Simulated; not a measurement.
Gas-phase electronic energies from the program, PBE0-D4/def2-TZVP geometries. CCSD(T)/CBS is the MP2 limit (def2-TZVPP, def2-QZVPP) plus CCSD(T) − MP2 in def2-TZVPP, frozen cores. This one scheme is used for every species. Functionals use def2-TZVPP.

Reaction (formal exchange of groups at the Si–F bond): `F[SiH]1C[SiH2]O1` + `ClCCl` → `C1[SiH2]O[SiH2]1` + `FC(Cl)Cl`

```csv
level,ΔE (kJ/mol)
PBE-D4,214.7
PBE0-D4,223.8
PBE,215.2
PBE0,224.2
SCS-MP2/def2-TZVPP,238.9
HF/def2-QZVPP,244.8
HF/CBS(def2),245.1
CCSD/CBS(def2),242.5
```

Question: What does CCSD(T)/CBS give? (Estimate.)

Answer: the program gave: +239.3 kJ/mol. The listed levels differ from it by -24.6, -15.5, -24.1, -15.1, -0.4, 5.5, 5.8, 3.2 kJ/mol.

Largest T1 diagnostic among the species: 0.012.

From PBE to PBE0 (25 % exact exchange), in def2-TZVPP and without D4, ΔE moves by +9.0 kJ/mol.

CCSD(T)/CBS has its own doubt, a few kJ/mol and more with outer-core shells, so smaller differences from it don't rank the levels.

Wall-clock times of runs on species here (5 to 10 atoms): PBE-D4/def2-TZVPP single point (4 runs), 1.3 to 4 s each; PBE0-D4/def2-TZVP vibrational analysis (3 runs), 12 s to 1.7 min each. They ran on 2 to 4 threads of various Arm Neoverse processors (where recorded). Some hosts were shared, and the program was a development build.
